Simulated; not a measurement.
`CCC#CCCCC` + HI → `CCCI` + `CC#CCC`  (substitution at a C–C bond)

Program: an electronic-structure code. Geometries: PBE0-D4/def2-TZVP. ΔE: electronic, gas phase. CCSD(T)/CBS is the MP2 limit (def2-TZVPP, def2-QZVPP) plus CCSD(T) − MP2 in def2-TZVPP, frozen cores. Functionals use def2-TZVPP. B3LYP here is the variant with VWN-RPA as its local correlation; programs differ in this. Elements past krypton have def2 core potentials. For I outer-core shells are correlated without core-valence functions, which leaves a few kJ/mol of doubt a bond. One conformer a species, not always the lowest.

```json
{"level": "PBE-D4", "ΔE (kJ/mol)": "-4.9", "difference from CCSD(T)/CBS": "0.0"}
{"level": "B2PLYP", "ΔE (kJ/mol)": "-4.6", "difference from CCSD(T)/CBS": "0.3"}
{"level": "PBE0", "ΔE (kJ/mol)": "-2.6", "difference from CCSD(T)/CBS": "2.3"}
{"level": "B3LYP", "ΔE (kJ/mol)": "-5.9", "difference from CCSD(T)/CBS": "-1.0"}
{"level": "HF/def2-TZVPP", "ΔE (kJ/mol)": "1.8", "difference from CCSD(T)/CBS": "6.7"}
{"level": "SCS-MP2/def2-TZVPP", "ΔE (kJ/mol)": "-2.5", "difference from CCSD(T)/CBS": "2.4"}
{"level": "HF/def2-QZVPP", "ΔE (kJ/mol)": "1.6", "difference from CCSD(T)/CBS": "6.5"}
{"level": "MP2/def2-QZVPP", "ΔE (kJ/mol)": "-6.9", "difference from CCSD(T)/CBS": "-2.0"}
{"level": "SCS-MP2/def2-QZVPP", "ΔE (kJ/mol)": "-5.8", "difference from CCSD(T)/CBS": "-0.9"}
{"level": "HF/CBS(def2)", "ΔE (kJ/mol)": "1.6", "difference from CCSD(T)/CBS": "6.5"}
{"level": "CCSD(T)/CBS", "ΔE (kJ/mol)": "-4.9", "difference from CCSD(T)/CBS": "0"}
```

Largest T1 diagnostic among the species: 0.010.

From PBE to PBE0 (25 % exact exchange), in def2-TZVPP and without D4, ΔE moves by +4.3 kJ/mol.

CCSD(T)/CBS has its own doubt, a few kJ/mol and more with outer-core shells, so smaller differences from it don't rank the levels.

Wall-clock times of runs on species here (2 to 22 atoms): PBE-D4/def2-TZVPP single point (4 runs), 0.4 to 3.5 s each on 2 to 4 threads, plus one NVIDIA H100 GPU for one of the runs; PBE0-D4/def2-TZVP vibrational analysis (2 runs), 3.6 s to 2.7 min each on 2 to 4 threads. They ran on various AMD EPYC, Arm Neoverse and Intel Xeon processors (where recorded). Some hosts and some GPUs were shared, so the times are rough. The program was a development build.
